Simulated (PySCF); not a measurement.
RuCp(CO)2(SiMe3), C10H14O2RuSi (singlet state).
Structure used (PBE0-D3(BJ)/def2-SVP), in Å, numbered top down from 1:
```
atom  x, y, z in Å
Ru1    0.650    0.936    0.437
C2     0.391    1.999    2.437
C3     1.483    1.106    2.548
C4     0.994   -0.226    2.338
C5    -0.411   -0.146    2.119
C6    -0.784    1.226    2.154
H7     0.433    3.082    2.544
H8     2.516    1.381    2.755
H9     1.584   -1.140    2.381
H10   -1.084   -0.987    1.964
H11   -1.793    1.617    2.032
C12    2.181    0.622   -0.548
O13    3.148    0.418   -1.137
C14    0.070    2.187   -0.793
O15   -0.309    2.975   -1.542
Si16  -0.379   -0.660   -1.060
C17    0.078   -0.427   -2.881
C18    0.131   -2.422   -0.592
C19   -2.266   -0.529   -0.957
H20   -0.430   -1.188   -3.496
H21    1.162   -0.529   -3.046
H22   -0.228    0.564   -3.251
H23    1.221   -2.550   -0.692
H24   -0.145   -2.683    0.441
H25   -0.355   -3.150   -1.264
H26   -2.646   -0.700    0.062
H27   -2.602    0.471   -1.275
H28   -2.739   -1.270   -1.622
```

Method: PBE0-D3(BJ)/def2-SVP geometry optimisation, gas phase, def2 core potentials past Kr (PySCF 2.14.0).

Take the most abundant isotopes and a rigid rotor. The values belong to one conformer.

(1) Give the principal moments of inertia and the rotational constants in cm⁻¹.

(2) What kind of rotor is it?

(3) What does the inertial defect say?

(4) Give the other two planar moments, Paa and Pbb, and the rms extents of the mass along the axes.

(5) Where do the levels up to J = 4 lie, in K?

(6) Predict some low-J microwave lines.

Results:

(1) Ia = 725.50, Ib = 1009.23, Ic = 1077.75 u·Å²; 505379 MHz·u·Å²/I gives 696.6, 500.8 and 468.9 MHz, that is A = 0.02324, B = 0.01670, C = 0.01564 cm⁻¹.

(2) An asymmetric top; Ray's κ = -0.720.

(3) Not planar: Δ = Ic − Ia − Ib = -656.98 u·Å². For a rigid frame Δ = −2 Σ m c², so Σ m c² = 328.49 u·Å² lies off the ab plane: 36.95 from hydrogen and 291.54 from heavier atoms. The atom farthest from that plane is 2.46 Å away.

(4) Paa = Σ m a² = (Ib + Ic − Ia)/2 = 680.74 and Pbb = Σ m b² = (Ia + Ic − Ib)/2 = 397.01 u·Å². With the mass M = 295.98 u, the rms extents √(P/M) along a, b and c are 1.52, 1.16, 1.05 Å.

(5) Above 0(0,0), as E/k:
J = 1: 1(0,1) 0.047, 1(1,1) 0.056, 1(1,0) 0.057
J = 2: 2(0,2) 0.139, 2(1,2) 0.147, 2(1,1) 0.152, 2(2,1) 0.180, 2(2,0) 0.180
J = 3: 3(0,3) 0.278, 3(1,3) 0.285, 3(1,2) 0.294, 3(2,2) 0.320, 3(2,1) 0.321, 3(3,1) 0.371, 3(3,0) 0.371
J = 4: 4(0,4) 0.463, 4(1,4) 0.467, 4(1,3) 0.483, 4(2,3) 0.506, 4(2,2) 0.508, 4(3,2) 0.557, 4(3,1) 0.557, 4(4,1) 0.628, 4(4,0) 0.628

(6) The dipole components are |μa| = 2.38 D, |μb| = 2.15 D, |μc| = 0.02 D. The squared components, which scale the intensities, stand as 1.00 : 0.81 : 0.00 (a : b : c). Some lines, for components of 0.1 D or more:

| type | branch | J(Ka,Kc) | MHz | lower level (cm⁻¹) |
| --- | --- | --- | --- | --- |
| b | Q | 4(1,3) ← 4(0,4) | 412 | 0.322 |
| a | R | 1(0,1) ← 0(0,0) | 970 | 0.000 |
| b | Q | 5(3,3) ← 5(2,4) | 1088 | 0.513 |
| b | Q | 5(4,2) ← 5(3,3) | 1475 | 0.549 |
| b | Q | 5(5,0) ← 5(4,1) | 1898 | 0.599 |
| b | R | 2(2,0) ← 1(1,1) | 2594 | 0.039 |
| a | R | 3(1,2) ← 2(1,1) | 2954 | 0.106 |
| a | R | 4(2,2) ← 3(2,1) | 3909 | 0.223 |
| b | R | 3(3,0) ← 2(2,1) | 3970 | 0.125 |
| a | R | 5(2,3) ← 4(2,2) | 4901 | 0.353 |
| b | R | 5(3,3) ← 4(2,2) | 5877 | 0.353 |

Whether it is a minimum is left open (no frequencies). Zero-point vibration and centrifugal distortion are left out. A rigid rotor knows nothing of internal rotation, which can split or shift real lines.

Time: 18 min wall, 40 min CPU; peak memory 2.6 GiB. Hardware: 2 threads of an Intel Xeon Platinum 8259CL at 2.50 GHz, on a shared host. These figures are those of the optimisation.
